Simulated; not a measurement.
The numbers below are computed, except where a source is named.
Species: Cf4+. Configuration: [Rn] 5f7 7s1 (not the ground configuration). Code: a radial shooting solver on a logarithmic mesh with Libxc functionals. Model: Dirac Kohn-Sham, PBEsol, spin-unpolarised, spherical densities, finite nucleus; open shells are shared between the two j in proportion to 2j + 1; Fermi nuclear charge, rms radius 5.84 fm (estimated from 0.836 A^(1/3) + 0.57 fm).

Normalised radial functions P(r) = r R(r) (large component), r in bohr:

r,6p3/2,7s1/2
0.002794,0.0105,0.0638
0.003786,0.0176,0.0681
0.005173,0.0293,0.0677
0.007011,0.0470,0.0595
0.009578,0.0736,0.0396
0.01298,0.1081,0.0070
0.01773,0.1485,-0.0377
0.02403,0.1803,-0.0809
0.03283,0.1798,-0.1014
0.0445,0.1153,-0.0704
0.06079,-0.0300,0.0215
0.08239,-0.1958,0.1206
0.1126,-0.2461,0.1242
0.1525,-0.0547,-0.0232
0.2084,0.2682,-0.1859
0.2824,0.3188,-0.1083
0.3858,-0.0966,0.1800
0.5229,-0.5017,0.2496
0.7144,-0.2735,-0.1019
0.9682,0.4447,-0.4108
1.323,0.9361,-0.1872
1.793,0.8213,0.3905
2.449,0.4030,0.7407
3.319,0.1118,0.5795
4.534,0.0141,0.2246
6.145,0.0007,0.0407
8.395,0.0000,0.0025

6p3/2: eigenvalue -66.659 eV, 4 radial nodes at r = 0.0576, 0.161, 0.365, 0.809 bohr, <r> = 1.58 bohr, 90 % of the charge inside 2.25 bohr. 7s1/2: eigenvalue -35.435 eV, 6 radial nodes at r = 0.0137, 0.0572, 0.147, 0.320, 0.665, 1.47 bohr, <r> = 2.72 bohr, 90 % of the charge inside 3.80 bohr.

Time and hardware: the calculation behind this took 0.21 s (wall time) on one thread (processor not recorded).
